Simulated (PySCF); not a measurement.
**CH6FSi2+: where a starting geometry ends**

The starting geometry of this gas-phase singlet was optimised with GFN2-xTB; its bonds are those of `F[SiH2]C[SiH2+]`.

```xyz
10

C    -0.4977   -0.9340   -0.1263
F     2.0855   -0.0681    0.2111
Si   -0.2448   -1.0049    1.7091
Si    1.1305   -0.3158   -1.0648
H    -1.3175   -0.2586   -0.3867
H    -0.7705   -1.9138   -0.5280
H    -0.4922    0.1477    2.5660
H     0.3045   -2.1847    2.3654
H     0.8868    0.9738   -1.6732
H     1.7060   -1.4080   -1.8190
```

Question: Predict what it relaxes into with B3LYP-D3(BJ)/def2-SVP.

Answer: A new bond forms, giving a structure with F2 bridging Si3 and Si4, given below by its coordinates. Distances that change by over a tenth: F2–Si4 (1.61 → 1.84 Å). Contacts that close: F2–Si3 (2.92 → 1.84 Å).

The energy falls by 0.82 eV over 38 steps:

```tsv
step	E − E(last) (eV)
1	0.820
5	0.186
9	0.017
13	0.000
17	0.000
22	0.000
26	0.000
30	0.000
34	0.000
38	0.000
```

Final geometry (Å):

```xyz
10

C    -0.6036   -1.0582   -0.2097
F     1.6118   -0.1820    0.6320
Si    0.1346   -0.8412    1.5028
Si    0.9254   -0.3782   -1.0607
H    -1.5080   -0.4521   -0.3793
H    -0.8200   -2.1077   -0.4660
H    -0.3129    0.2971    2.3232
H     0.6535   -2.0294    2.2015
H     0.8899    1.0012   -1.5755
H     1.8564   -1.3252   -1.6978
```

No frequencies were run, so the end isn't proven a minimum. Run with PySCF 2.14.0, 2.9 min on 2 threads of Intel(R) Xeon(R) Platinum 8488C (Sapphire Rapids), on a shared host.
